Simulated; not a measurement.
Input file for C₂H₈FNOSn (`C[NH][SnH]([F])[O]C`):

```yaml
crystal:
  periodic: [false, false, false]
  atoms:
    - {symbol: C, position_ang: [-1.492208, 0.497773, -1.729331]}
    - {symbol: N, position_ang: [-0.568787, -0.358295, -1.001755]}
    - {symbol: Sn, position_ang: [1.184036, 0.342648, -0.347289]}
    - {symbol: F, position_ang: [0.707120, 2.153878, 0.085255]}
    - {symbol: O, position_ang: [1.608290, -0.594745, 1.301354]}
    - {symbol: C, position_ang: [0.628818, -0.788025, 2.299496]}
    - {symbol: H, position_ang: [-1.484456, 1.497609, -1.292598]}
    - {symbol: H, position_ang: [-2.511901, 0.111464, -1.634140]}
    - {symbol: H, position_ang: [-1.268071, 0.597983, -2.799228]}
    - {symbol: H, position_ang: [-0.537482, -1.296890, -1.372507]}
    - {symbol: H, position_ang: [2.617120, 0.387938, -1.254128]}
    - {symbol: H, position_ang: [0.953052, -1.615899, 2.936152]}
    - {symbol: H, position_ang: [0.518109, 0.104306, 2.925897]}
    - {symbol: H, position_ang: [-0.353650, -1.039733, 1.882823]}
basis:
  gaussian: {orbitals: def2-TZVPP}
correlation: {method: ccsd_t}
```

```sh
$ dft run in.yaml --threads 2 --pin off --events-out ev --progress --plain --max-ram 22528MiB --backend cuda --devices 0, --max-vram 18GiB
```

Output of the program, abridged:

```
Functional definition: HF
2061 factors; integrals over basis functions are off by at most 1.1e-3 eV
mean field evaluation 1: about -14215.6155 eV, gradient 5.5e1 eV
mean field evaluation 2: about -14215.9135 eV, gradient 5.6e1 eV
mean field evaluation 4: about -14222.0132 eV, gradient 4.4e0 eV
mean field evaluation 8: about -14222.0944 eV, gradient 4.2e-1 eV
mean field -14222.09492266 eV, -522.6523483256 hartree, gradient 5.3e-6 eV, S^2 0.000000; 0 other end points of the search recorded, 0 dependent functions left out
9 core orbitals not correlated: weight in the atoms' cores, before any rotation towards them, 1.000 or more for the frozen orbitals, at most 0.000 for the correlated occupied ones
reference -14222.09492266 eV, -522.6523483256 hartree; 24, 24 occupied and 284, 284 virtual orbitals, 2061 factors
second order -37.56366303 eV of doubles, -0.00000000 eV of singles
cycle   1  -37.22158171 eV  change    3.4e-1 eV  update   1.4e-1
cycle   2  -38.09954229 eV  change   -8.8e-1 eV  update   4.3e-2
cycle   3  -38.31853130 eV  change   -2.2e-1 eV  update   2.3e-2
cycle   4  -38.30222547 eV  change    1.6e-2 eV  update   6.0e-3
cycle   5  -38.29675310 eV  change    5.5e-3 eV  update   2.8e-3
cycle   6  -38.29858268 eV  change   -1.8e-3 eV  update   1.0e-3
cycle   7  -38.29838280 eV  change    2.0e-4 eV  update   4.1e-4
cycle   8  -38.29814064 eV  change    2.4e-4 eV  update   1.4e-4
cycle   9  -38.29819544 eV  change   -5.5e-5 eV  update   5.7e-5
cycle  10  -38.29822980 eV  change   -3.4e-5 eV  update   2.3e-5
perturbative correction -1.34524388 eV, -0.0494368007 hartree
Total energy: -14261.73839634 eV, -524.1092191121 hartree
```

Hardware: 2 threads of an AMD EPYC 7R13 on a shared host and a share of an NVIDIA H100 80 GB. Wall time 11 s, peak host memory 1.4 GiB.

MP2 recovers 94.8 % of the CCSD(T) correlation energy and the triples give 3.4 %; T1 = 0.0135.
